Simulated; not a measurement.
Species: Hs VIII. Configuration: [Rn] 5f14 6d1. Method: scalar-relativistic Kohn-Sham, r2SCAN, spin-polarised, spherical densities, finite nucleus; open shells are filled with parallel spins first (spin-orbit coupling, left out, can overturn this in heavy ions); meta-GGA in the generalised Kohn-Sham scheme; Fermi nuclear charge, rms radius 5.97 fm (estimated from 0.836 A^(1/3) + 0.57 fm); computed with a radial shooting solver on a logarithmic mesh with Libxc functionals.

Unscreened Slater integrals over Kohn-Sham orbitals (hartree). They are taken over the spin-up orbitals.

integral,value
"F0(6d,6d)",0.56685
"F2(6d,6d)",0.31188
"F4(6d,6d)",0.21374
"F0(6d,5f)",0.68822
"F2(6d,5f)",0.22945
"F4(6d,5f)",0.12013
"G1(6d,5f)",0.087144
"G3(6d,5f)",0.078242
"G5(6d,5f)",0.063154
"F0(6d,6p)",0.62696
"F2(6d,6p)",0.32424
"G1(6d,6p)",0.37184
"G3(6d,6p)",0.23777
"F0(6d,6s)",0.66028
"G2(6d,6s)",0.18958
"F0(5f,5f)",1.1415
"F2(5f,5f)",0.58059
"F4(5f,5f)",0.38591
"F6(5f,5f)",0.28622
"F0(5f,6p)",0.83999
"F2(5f,6p)",0.34936
"G2(5f,6p)",0.17888
"G4(5f,6p)",0.14125
"F0(5f,6s)",0.97117
"G3(5f,6s)",0.26492
"F0(6p,6p)",0.72439
"F2(6p,6p)",0.40061
"F0(6p,6s)",0.78733
"G1(6p,6s)",0.47630
"F0(6s,6s)",0.88206

Derived for the open shells (J is the average intra-shell exchange parameter used in DFT+U). 6d: Racah B = F2/49 - 5 F4/441 = 0.003942 hartree, C = 35 F4/441 = 0.01696 hartree, C/B = 4.30, F4/F2 = 0.685, J = (F2 + F4)/14 = 0.03754 hartree.

Time and hardware: the run behind this took 0.31 s on one thread (processor not recorded).
